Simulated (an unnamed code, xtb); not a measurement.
## Relative energy of two structures of CHBrSi

Structure X is a singlet given by its coordinates and structure Y is a singlet given by its coordinates. Both are isolated molecules in the gas phase, relaxed with B3LYP-D4/def2-TZVP.

X (Å):

```xyz
4

C     0.1509    0.7524    0.2946
Br    1.4304    0.8676   -1.2361
Si    0.4996   -0.8927    0.5954
H    -0.3551    1.6843    0.4813
```

Close contacts (Å): C1–Br2 2.00, C1–Si3 1.71, Br2–Si3 2.71, C1–H4 1.08.

Y (Å):

```yaml
atoms:
  - { symbol: C, position_ang: [0.2137, -1.0007, 0.0032] }
  - { symbol: Br, position_ang: [-1.0354, 2.0030, 1.2144] }
  - { symbol: Si, position_ang: [0.1753, 0.6567, -0.0571] }
  - { symbol: H, position_ang: [0.6615, -1.8754, -0.4435] }
```

Close contacts (Å): C1–Si3 1.66, Br2–Si3 2.21, C1–H4 1.08.

Energies in hartree; the thermal terms are from B3LYP-D4/def2-TZVP harmonic frequencies (ideal gas, rigid rotor, one conformer each, 400 K, 1 atm) and include the zero-point energy:

```
                                 X            Y
E, CCSD(T)/def2-TZVPP  −2900.307277  −2900.294800
    zero-point energy      0.014727      0.013828
         H(400 K) − E      0.021886      0.021265
         G(400 K) − E     −0.024947     −0.025740
```

**Question.** Work out ΔE, ΔE₀, ΔH and ΔG for X → Y in kcal/mol (1 Eh = 627.51 kcal/mol) and the equilibrium ratio [Y]/[X].

**Answer.** 1. ΔE = −2900.294800 − (−2900.307277) = +0.012477 Eh = +7.83 kcal/mol.
2. ΔE₀ = ΔE + ΔZPE = +0.012477 + (−0.000899) Eh = +7.27 kcal/mol.
3. ΔH = ΔE + (−0.000621) Eh = +7.44 kcal/mol.
4. ΔG = ΔE + (−0.000793) Eh = +7.33 kcal/mol, so ΔS = (ΔH − ΔG)/T = +1.1 J/(mol K).
5. kT = 1.2667 mEh, so K = [Y]/[X] = exp(−ΔG/kT) = exp(−9.22) ≈ 9.9 × 10^−5.

Structure X is favoured at this temperature. An error of 1 kcal/mol in ΔG would change K by a factor of 3.5. Large T1 diagnostics make the coupled-cluster value less sure. Mirror images and further conformers aren't counted.

Other levels gave ΔE = +12.6 (B3LYP-D4/def2-TZVP); +15.7 (HF/def2-TZVPP); +15.9 (MP2/def2-TZVPP) kcal/mol. The correlated steps freeze 15 core orbitals; the filled d shell of Br is correlated, in a basis made for valence electrons. Programs: unnamed code.

The unnamed code was a development build.
